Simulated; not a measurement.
Task: The mean radii <r> (bohr) of the occupied orbitals of an atom or ion are listed with their occupations. Method: Dirac Kohn-Sham, PBE, spin-unpolarised, spherical densities, finite nucleus; Fermi nuclear charge, rms radius of each element as measured or else 0.836 A^(1/3) + 0.57 fm; computed with a radial shooting solver on a logarithmic mesh with Libxc functionals.

| orbital | occ. | <r> |
|---|---|---|
| 1s1/2 | 2 | 0.01505 |
| 2s1/2 | 2 | 0.06253 |
| 2p1/2 | 2 | 0.05103 |
| 2p3/2 | 4 | 0.06045 |
| 3s1/2 | 2 | 0.1626 |
| 3p1/2 | 2 | 0.1532 |
| 3p3/2 | 4 | 0.1703 |
| 3d3/2 | 4 | 0.1475 |
| 3d5/2 | 6 | 0.1526 |
| 4s1/2 | 2 | 0.3565 |
| 4p1/2 | 2 | 0.3563 |
| 4p3/2 | 4 | 0.3915 |
| 4d3/2 | 4 | 0.3923 |
| 4d5/2 | 6 | 0.4033 |
| 4f5/2 | 6 | 0.4042 |
| 4f7/2 | 8 | 0.4100 |
| 5s1/2 | 2 | 0.7691 |
| 5p1/2 | 2 | 0.8102 |
| 5p3/2 | 4 | 0.8930 |
| 5d3/2 | 4 | 1.043 |
| 5d5/2 | 6 | 1.074 |
| 6s1/2 | 2 | 1.714 |
| 6p1/2 | 0.333333 | 1.900 |
| 6p3/2 | 0.666667 | 2.075 |

Name the element and its charge. Open shells, if any, are shared by 2j + 1.

Result: Z = 86, radon, charge +5: Rn5+ in [Hg] 6p1. The 1s radius gives Z: for a bare nucleus <r> = (2 gamma + 1)/(2Z) with gamma = sqrt(1 - (Z/c)^2), 0.01487 bohr for Z = 86, and screening makes it slightly larger (0.01505 here). The occupations add up to 81, and the charge is Z minus that.

Time and hardware: the run behind this took 0.22 s (wall time) on one thread (processor not recorded).
